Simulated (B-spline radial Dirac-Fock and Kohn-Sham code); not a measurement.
**Binding energies of U**

System: the free uranium atom, configuration [Rn] 5f4 7s2 (an excited configuration); nuclear rms radius 5.8571 fm (A = 238).

The run's input, task.json:

```json
{"items": [{
  "Z": 92,
  "q": 0,
  "cfg": [[1, 0, 2], [2, 0, 2], [2, 1, 6], [3, 0, 2], [3, 1, 6], [3, 2, 10], [4, 0, 2], [4, 1, 6], [4, 2, 10], [4, 3, 14], [5, 0, 2], [5, 1, 6], [5, 2, 10], [5, 3, 4], [6, 0, 2], [6, 1, 6], [7, 0, 2]],
  "A": 238,
  "rrms": 5.8571,
  "do": ["binding"]
}]}
```

Run with: `python xray_run.py task.json out`

Calculated with a radial finite-basis atomic code, using ΔSCF Dirac-Fock with Breit, self-energy and vacuum polarisation, finite nucleus, configuration average. Correlation energy is missing from these numbers. Energies are counted from the vacuum level.

All terms are in eV, carry their sign (relaxation lowers the binding energy) and add up to the binding energy; ⟨r⟩ is the mean radius of the orbital in the initial state.

| subshell | −ε (Koopmans) | relaxation | Breit | QED | binding energy | ⟨r⟩ (bohr) |
| --- | --- | --- | --- | --- | --- | --- |
| K (1s) | 116436.2 | -106.84 | -479.79 | -256.10 | 115593.4 | 0.014 |
| L1 (2s) | 21932.0 | -65.00 | -59.45 | -42.34 | 21765.2 | 0.057 |
| L2 (2p1/2) | 21122.2 | -70.81 | -98.40 | -3.28 | 20949.7 | 0.046 |
| L3 (2p3/2) | 17290.7 | -64.76 | -52.58 | -5.49 | 17167.8 | 0.056 |
| M1 (3s) | 5617.6 | -37.95 | -11.71 | -9.95 | 5558.0 | 0.147 |
| M2 (3p1/2) | 5250.2 | -39.54 | -19.82 | -1.06 | 5189.7 | 0.138 |
| M3 (3p3/2) | 4358.2 | -36.20 | -9.84 | -1.46 | 4310.7 | 0.157 |
| M4 (3d3/2) | 3778.5 | -39.90 | -8.65 | 0.71 | 3730.7 | 0.135 |
| M5 (3d5/2) | 3598.9 | -38.80 | -5.68 | 0.26 | 3554.7 | 0.141 |
| N1 (4s) | 1473.8 | -18.85 | -2.65 | -2.63 | 1449.7 | 0.320 |
| N2 (4p1/2) | 1307.0 | -19.01 | -4.61 | -0.21 | 1283.2 | 0.318 |
| N3 (4p3/2) | 1071.6 | -17.24 | -1.94 | -0.33 | 1052.1 | 0.353 |
| N4 (4d3/2) | 804.7 | -17.51 | -1.40 | 0.22 | 786.0 | 0.351 |
| N5 (4d5/2) | 761.1 | -16.98 | -0.70 | 0.11 | 743.5 | 0.361 |
| N6 (4f5/2) | 409.4 | -17.77 | 0.03 | 0.20 | 391.8 | 0.351 |
| N7 (4f7/2) | 398.2 | -17.48 | 0.34 | 0.15 | 381.2 | 0.357 |
| O1 (5s) | 338.3 | -8.78 | -0.56 | -0.63 | 328.4 | 0.672 |
| O2 (5p1/2) | 271.3 | -8.47 | -0.96 | -0.02 | 261.8 | 0.700 |
| O3 (5p3/2) | 216.0 | -7.54 | -0.33 | -0.05 | 208.1 | 0.776 |
| O4 (5d3/2) | 114.5 | -6.62 | -0.14 | 0.07 | 107.8 | 0.873 |
| O5 (5d5/2) | 106.1 | -6.33 | -0.01 | 0.04 | 99.78 | 0.901 |
| O6,7 (5f) | 5.47 | -3.02 | 0.08 | 0.03 | 2.57 | 1.590 |
| P1 (6s) | 55.12 | -2.70 | -0.10 | -0.11 | 52.20 | 1.513 |
| P2 (6p1/2) | 33.86 | -2.41 | -0.15 | 0.01 | 31.31 | 1.687 |
| P3 (6p3/2) | 24.47 | -1.86 | -0.04 | 0.00 | 22.57 | 1.934 |
| Q1 (7s) | 5.01 | -0.19 | -0.01 | -0.01 | 4.80 | 4.583 |

For the deepest level, K (1s), the Breit terms make up -0.415 % of the binding energy, QED -0.222 % and orbital relaxation -0.092 %.

Spin-orbit splittings: 2p 3781.9 eV, 3p 879.0 eV, 3d 176.0 eV, 4p 231.1 eV, 4d 42.50 eV, 4f 10.67 eV, 5p 53.76 eV, 5d 8.00 eV.
